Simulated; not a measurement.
Computed with an electronic-structure code on PBE0-D4/def2-TZVP structures; ΔE is electronic, products minus reactants. CCSD(T)/CBS adds triple-zeta CCSD(T) − MP2 to the extrapolated MP2 energy (def2 sets, frozen cores). Elements past krypton have def2 core potentials. For Se, Sn outer-core shells are correlated without core-valence functions, which leaves a few kJ/mol of doubt a bond. Scalar relativity is left out up to krypton. One conformer a species, not always the lowest.

Reaction (redistribution): `C[O][SnH2][SeH]` + `C[Se][SnH2][Cl]` → `C[O][SnH2][Se]C` + `[Cl][SnH2][SeH]`

`C[O][SnH2][SeH]`:

```xyz
10

C     0.882    1.384   -0.167
O     0.452    0.698    0.981
Sn   -0.377   -1.071    0.803
Se   -2.336   -0.895   -0.784
H     1.684    0.851   -0.698
H     0.064    1.564   -0.876
H     1.277    2.356    0.144
H    -0.919   -1.416    2.373
H     0.782   -2.134    0.139
H    -1.509   -1.336   -1.914
```

`C[Se][SnH2][Cl]`:

Cartesian coordinates in Å:
```
C -1.345 0.870 -0.547
Se -0.423 -0.634 -1.403
Sn 1.200 -1.048 0.455
Cl 2.413 0.930 0.772
H -2.078 1.220 -1.272
H -0.636 1.666 -0.330
H -1.853 0.544 0.358
H 0.416 -1.287 1.949
H 2.306 -2.262 0.019
```

`C[O][SnH2][Se]C`:

Z-matrix (Å, degrees):
```
C
O 1 1.403
H 1 1.100 2 112.5
H 1 1.094 2 108.3 3 118.9
H 1 1.099 2 112.3 3 -122.3
Sn 2 1.968 1 119.2 3 63.0
Se 6 2.515 2 109.7 1 48.0
H 6 1.697 2 103.7 1 168.0
H 6 1.712 2 107.0 1 -68.4
C 7 1.961 6 97.0 2 -87.1
H 10 1.088 7 110.6 6 -51.5
H 10 1.088 7 110.6 6 71.4
H 10 1.089 7 106.1 6 -169.9
```

`[Cl][SnH2][SeH]`:

Cartesian coordinates in Å:
```
Cl 0.147 -2.379 -0.324
Sn 0.588 -0.120 0.062
Se -1.502 1.014 0.874
H 1.737 -0.060 1.311
H 1.089 0.500 -1.439
H -2.060 1.045 -0.484
```

```
         level  ΔE (kJ/mol)
MP2/def2-TZVPP          3.7
 MP2/CBS(def2)          4.1
```

Q: What does CCSD(T)/CBS give? (Estimate.)

A: the program gave: +3.6 kJ/mol. The listed levels differ from it by 0.1, 0.5 kJ/mol.

Largest T1 diagnostic among the species: 0.012.

CCSD(T)/CBS has its own doubt, a few kJ/mol and more with outer-core shells, so smaller differences from it don't rank the levels.

Wall-clock times of runs on species here (6 to 13 atoms): PBE0-D4/def2-TZVPP single point (4 runs), 2.8 to 8 s each on 2 to 4 threads, plus one NVIDIA H100 GPU for one of the runs; CCSD(T)/def2-TZVPP single point (4 runs), 9.5 s to 4.7 min each on 2 to 4 threads, plus one NVIDIA H100 GPU for 2 of the runs; PBE0-D4/def2-TZVP relaxation (4 runs), 21 s to 1.7 min each on 2 to 4 threads, plus one NVIDIA H100 GPU for one of the runs; PBE0-D4/def2-TZVP vibrational analysis (3 runs), 1.7 to 7.6 min each on 2 to 4 threads. They ran on AMD EPYC 7R13 or Arm Neoverse V2 (where recorded). Some hosts and some GPUs were shared, and the program was a development build.
